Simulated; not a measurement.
Other settings, tried on Cu(CO)(NH2) (CH₂CuNO).

```yaml
crystal:
  periodic: [false, false, false]
  atoms:
    - {symbol: Cu, position_ang: [0.056152, 0.051764, 0.294794]}
    - {symbol: C, position_ang: [0.021560, 0.017485, 2.097564]}
    - {symbol: O, position_ang: [-0.037462, -0.038669, 3.232949]}
    - {symbol: N, position_ang: [0.088010, 0.083445, -1.501785]}
    - {symbol: H, position_ang: [0.496129, -0.661125, -2.062453]}
    - {symbol: H, position_ang: [-0.624399, 0.547099, -2.061059]}
basis:
  gaussian: {orbitals: cc-pVDZ, fitting: {mean_field: def2-universal-jkfit}, nuclear_model: gaussian, point_charges: [{charge: -1.00, position_ang: [3.735, -0.760, -0.564]}]}
hamiltonian: {xc: {name: CAM-B3LYP}, dispersion: d4}
scf: {omitted_lower_state_checks: [starts]}
output: {forces: true}
```

```sh
$ dft run in.yaml --threads 4 --pin off --events-out ev --progress --plain --max-ram 3916MiB
```

Output, abridged:

```
Functional definition: CAM-B3LYP
529 factors; integrals over basis functions are off by at most 1.8e-1 eV
529 factors; integrals over basis functions are off by at most 9.2e-7 eV
mean field evaluation 1: about -49240.7855 eV, gradient 7.4e1 eV
mean field evaluation 2: about -49151.3393 eV, gradient 2.9e2 eV
mean field evaluation 4: about -49249.5861 eV, gradient 2.2e1 eV
mean field evaluation 8: about -49250.0479 eV, gradient 1.4e-1 eV
mean field evaluation 16: about -49250.0500 eV, gradient 1.1e-4 eV
mean field -49250.05002245 eV, -1809.9059554422 hartree, gradient 1.5e-5 eV, S^2 0.000000; 0 other end points of the search recorded, 0 dependent functions left out
reference -49250.05013753 eV, -1809.9059596712 hartree; 26, 26 occupied and 69, 69 virtual orbitals, 529 factors
Total energy: -49250.12994004 eV, -1809.9088923593 hartree
Atom 0 at     0.056152     0.051764     0.294794 Å, force     0.381236    -0.156029    -0.134701 eV/Å
Atom 1 at     0.021560     0.017485     2.097564 Å, force    -0.017164     0.034540    -0.118183 eV/Å
Atom 2 at    -0.037462    -0.038669     3.232949 Å, force     0.032697     0.009353    -0.171731 eV/Å
Atom 3 at     0.088010     0.083445    -1.501785 Å, force    -0.585695     0.121446     0.224169 eV/Å
Atom 4 at     0.496129    -0.661125    -2.062453 Å, force     0.277954     0.091511     0.145382 eV/Å
Atom 5 at    -0.624399     0.547099    -2.061059 Å, force    -0.015587    -0.037086    -0.061503 eV/Å
Dipole moment:     0.186589    -0.100671     0.234743 e Å
Checks for a lower state left out: starts
```

It took 1.3 s on 4 threads of Arm Neoverse V2 on a shared host.
